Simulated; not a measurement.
Isolated molecules relaxed with PBE0-D4/def2-TZVP; ΔE leaves out vibrations. CBS: MP2 limit from def2 TZ/QZ plus the TZ coupled-cluster correction, frozen cores. Functionals use def2-TZVPP. One conformer a species, not always the lowest.

Consider the redistribution: `C#C[SiH](OC)OC` + `O[SiH2]S[SiH2]F` → `C#C[SiH](F)OC` + `CO[SiH2]S[SiH2]O`.

Task: Is it downhill or uphill in electronic energy at CCSD(T)/CBS, and by how much? (An estimate is asked.)

Result: Computed: Downhill: ΔE = -14.5 kJ/mol.

Task: What do these levels give: ωB97M-V, B2PLYP, PBE, HF/def2-TZVPP, MP2/def2-TZVPP, HF/def2-QZVPP? (Best estimate.)

Result: The calculation gave: ωB97M-V -15.2, B2PLYP -12.7, PBE -13.1, HF/def2-TZVPP -3.9, MP2/def2-TZVPP -16.2, HF/def2-QZVPP -3.0 kJ/mol.

Largest T1 diagnostic among the species: 0.012.

In def2-TZVPP, CCSD(T) changes the Hartree–Fock value by −11.7 kJ/mol (the triples alone add −2.2 kJ/mol) and MP2 changes it by −12.3 kJ/mol. The D4 term adds −5.6 kJ/mol with B3LYP and −2.9 kJ/mol with PBE0; it sums over pairs of atoms, weighted by their polarisabilities, and B3LYP, whose exchange is more repulsive, gets the larger term.

B3LYP here is the variant with VWN-RPA as its local correlation; programs differ in this.

Wall-clock times of runs on species here (10 to 15 atoms): PBE0-D4/def2-TZVPP single point (4 runs), 2 to 3.6 s each on 2 to 4 threads, plus one NVIDIA H100 GPU for 2 of the runs; PBE0-D4/def2-TZVP vibrational analysis (2 runs), 2.3 to 3.2 min each on 4 threads. They ran on AMD EPYC 7R13 or Arm Neoverse V1. The hosts and some GPUs were shared, so the times are rough. The program was a development build.
